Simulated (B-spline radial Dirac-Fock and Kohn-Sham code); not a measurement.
# Form factor and incoherent scattering function of Fr⁶⁴⁺

System: the Fr⁶⁴⁺ ion in the configuration [Ar] 3d5.

Model: Dirac-Fock orbitals of the configuration average with a finite nucleus. Program: an atomic code on a B-spline grid. f₀ is the Fourier transform of the spherical electron density, S the Waller-Hartree incoherent function, and s = sin θ/λ.

| s (Å⁻¹) | f₀ | S |
| --- | --- | --- |
| 0 | 23.000 | 0.000 |
| 0.1 | 22.973 | 0.025 |
| 0.12 | 22.961 | 0.036 |
| 0.14 | 22.948 | 0.049 |
| 0.16 | 22.932 | 0.064 |
| 0.19 | 22.903 | 0.090 |
| 0.22 | 22.871 | 0.121 |
| 0.26 | 22.820 | 0.168 |
| 0.31 | 22.744 | 0.238 |
| 0.36 | 22.656 | 0.320 |
| 0.43 | 22.512 | 0.454 |
| 0.5 | 22.343 | 0.609 |
| 0.59 | 22.093 | 0.839 |
| 0.7 | 21.738 | 1.162 |
| 0.82 | 21.294 | 1.563 |
| 0.97 | 20.663 | 2.126 |
| 1.14 | 19.863 | 2.830 |
| 1.34 | 18.831 | 3.720 |
| 1.58 | 17.507 | 4.838 |
| 1.86 | 15.914 | 6.152 |
| 2.19 | 14.070 | 7.643 |
| 2.58 | 12.064 | 9.258 |
| 3.04 | 10.064 | 10.911 |

f₀ starts at the number of electrons, 23, and has fallen to half at s ≈ 2.71 Å⁻¹. The sum of ⟨r²⟩ over the electrons is 0.3638 bohr².

Values without a named source are computed, but for edge energies of neutral atoms, which are taken from tables.
